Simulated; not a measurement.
Reactions of CH7BClNSi (`BN[SiH](C)Cl`).

Computed with an electronic-structure code on PBE0-D4/def2-TZVP structures; ΔE is electronic, products minus reactants. CCSD(T)/CBS adds triple-zeta CCSD(T) − MP2 to the extrapolated MP2 energy (def2 sets, frozen cores). This one scheme is used for every species. Each species was taken in one conformer, which may not be the lowest. Close contacts that the SMILES don't draw, and that count in the energies: Cl···B 2.25 Å in `B[SiH2][SiH](C)Cl`.

Question: Order these by ΔE at CCSD(T)/CBS, lowest first. (An estimate is asked.)
A. `BN[SiH](C)Cl` + `C=C=CS` → `C[SiH](S)Cl` + `BNC=C=C`
B. `BN[SiH](C)Cl` + `B[SiH2][SiH2][SiH3]` → `B[SiH2][SiH](C)Cl` + `BN[SiH2][SiH3]`
C. `BN[SiH](C)Cl` + `O[Si]Cl` → `BN[SiH2]Cl` + `CO[Si]Cl`
D. `BN[SiH](C)Cl` + `CO[Si](N)(F)F` → `CN[Si](F)(F)OC` + `BN[SiH2]Cl`
E. `BN[SiH](C)Cl` + `C[SiH2]C(O)F` → `C[SiH2][SiH](C)Cl` + `BNC(O)F`
F. `BN[SiH](C)Cl` + `BSB` → `BS[SiH](C)Cl` + `BNB`
G. `BN[SiH](C)Cl` + `[AlH2][O][SiH3]` → `[BH2][AlH][O][SiH3]` + `C[SiH](N)Cl`
H. `BN[SiH](C)Cl` + `F[C@H]1[SiH2][C@@H]1F` → `B[SiH]1[C@@H](F)[C@@H]1F` + `C[SiH](N)Cl`

Answer: F (-8.9 kcal/mol), A (-0.5 kcal/mol), B (+9.6 kcal/mol), E (+15.1 kcal/mol), D (+22.6 kcal/mol), C (+25.2 kcal/mol), H (+32.0 kcal/mol), G (+39.7 kcal/mol).

Largest T1 diagnostic: 0.016, for `B[SiH]1[C@@H](F)[C@@H]1F`.

Wall times of runs on species here: PBE0-D4/def2-TZVP vibrational analysis (16 runs), 22 s to 3.3 min each. They ran on 2 to 4 threads of various AMD EPYC, Arm Neoverse and Intel Xeon processors (where recorded), plus one NVIDIA H100 GPU for one of the runs. Some shared hosts and GPUs; development build.
